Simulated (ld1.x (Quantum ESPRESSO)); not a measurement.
# LDA (PZ) TM dataset for Am (Z = 95), scalar-relativistic all-electron reference.

- Element: americium (Am)
- Generator: ld1.x (Quantum ESPRESSO) 7.5
- Type: norm-conserving Troullier–Martins (Kleinman–Bylander form)
- Functional: LDA (PZ)
- Relativity: scalar-relativistic
- Frozen core: [Rn] 5f6
- Valence charge: 3
- Reference configuration: 6d1 7s2 7p0
- Partial waves: 7p (bound, empty): rc 3.75 bohr; 6d (bound): rc 4.00 bohr; 7s (bound): rc 2.55 bohr
- Local potential: the s channel
- Core correction: Bessel-smoothed model core, default radius (core density twice the valence density)

Poles of the logarithmic derivatives, all-electron (AE) and pseudo (PS). s: poles at 0.2, 3.3 (AE) and 0.1, 1.3, 4.1 (PS) Ry. p: poles at -1.9, 1.0, 4.5 (AE) and 0.9, 3.7 (PS) Ry. d: poles at 0.0, 2.4 (AE) and 0.0, 2.6 (PS) Ry. Test radius 4.33 bohr.

- Cutoffs needed: 10 Ry and 25 Ry (the cutoffs (Ry, on a coarse ladder) from which the occupation-weighted sum of valence levels, in a spherical-Bessel basis at the reference potential, stays within 10 and 1 mRy of its value at 400 Ry)
- Ghost test: no extra level below or beside the all-electron valence levels (p, d, s, f tested) (spherical-Bessel basis up to 400 Ry, 20 bohr box)
- Largest excitation error: -139 meV (all-electron minus pseudo) for 6d1 7s0 7p0, out of 7 test configurations

Run time: the run behind this needed 3.1 s (wall time) on one thread (processor not recorded).
